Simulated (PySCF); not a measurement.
**Finite-field polarisability of Ga⁺ (gallium, charge +1)**

[Ar] 3d10 4s2, closed-shell 1S. All numbers are calculated (PySCF 2.14, the non-relativistic Hamiltonian (point nucleus), in def2-QZVPPD). Frozen: [Ar] 3d10. Energy changes in a uniform field (μhartree):

| axis | F (au) | HF | MP2 | CCSD | CCSD(T) |
| --- | --- | --- | --- | --- | --- |
| x | 0.003 | -101.128 | -97.748 | -95.194 | -95.194 |
| x | 0.006 | -404.603 | -391.081 | -380.867 | -380.867 |

(1) Derive α along x at CCSD(T) from the two fields.

(2) And the mean polarisability at each level?

Results:

(1) With ΔE = −αF²/2 − γF⁴/24, α = −(16 ΔE(F) − ΔE(2F))/(6F²) = 21.15 bohr³.

(2) HF 22.47, MP2 21.72, CCSD 21.15, CCSD(T) 21.15 bohr³.
